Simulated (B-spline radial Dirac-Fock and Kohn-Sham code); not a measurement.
**Electron momentum distribution of Po³⁵⁺: Compton profiles**

System: the Po³⁵⁺ ion, [Kr] 4d10 4f3.

These are calculated numbers from a radial finite-basis atomic code; the model is the impulse approximation on relativistic Hartree-Fock (Dirac-Fock) wave functions, averaged over the configuration. pz is in atomic units of momentum; subshell profiles are per electron, for a selection of subshells; open shells are spread over both j values by their weights.

```csv
pz,J total,J 3p1/2,J 3p3/2,J 4p1/2,J 4f7/2
0,2.323,0.0387,0.0421,0.0780,0.0473
0.5,2.317,0.0387,0.0421,0.0780,0.0473
0.6,2.315,0.0387,0.0421,0.0780,0.0473
0.8,2.308,0.0387,0.0421,0.0780,0.0473
1,2.299,0.0387,0.0421,0.0779,0.0473
1.2,2.288,0.0387,0.0421,0.0777,0.0473
1.4,2.276,0.0387,0.0421,0.0775,0.0473
1.6,2.261,0.0387,0.0421,0.0772,0.0473
1.8,2.244,0.0386,0.0420,0.0767,0.0473
2,2.225,0.0386,0.0420,0.0760,0.0473
2.5,2.168,0.0385,0.0419,0.0736,0.0472
3,2.097,0.0384,0.0416,0.0699,0.0472
4,1.917,0.0378,0.0408,0.0586,0.0468
5,1.700,0.0367,0.0392,0.0441,0.0456
7,1.251,0.0328,0.0338,0.0188,0.0390
10,0.7830,0.0234,0.0221,0.00652,0.0230
15,0.4334,0.00887,0.00691,0.00508,0.00608
20,0.2587,0.00271,0.00226,0.00176,0.00140
30,0.1037,0.00144,0.00173,0.000366,8.87e-05
40,0.04885,0.00114,0.00108,0.000321,8.35e-06
60,0.01571,0.000358,0.000235,0.000108,< 1e-6
100,0.003462,3.71e-05,1.44e-05,1.10e-05,< 1e-6
```

J(0) = 2.323. The 4d5/2 subshell gives the largest part, 16 %.

Mean momentum ⟨p⟩ by subshell (a.u.): 1s1/2 94.3, 2s1/2 33.6, 2p1/2 44.0, 2p3/2 37.2, 3s1/2 17.0, 3p1/2 20.2, 3p3/2 18.2, 3d3/2 21.9, 3d5/2 21.2, 4s1/2 9.62, 4p1/2 10.8, 4p3/2 10.1, 4d3/2 11.3, 4d5/2 11.1, 4f5/2 12.3, 4f7/2 12.2.
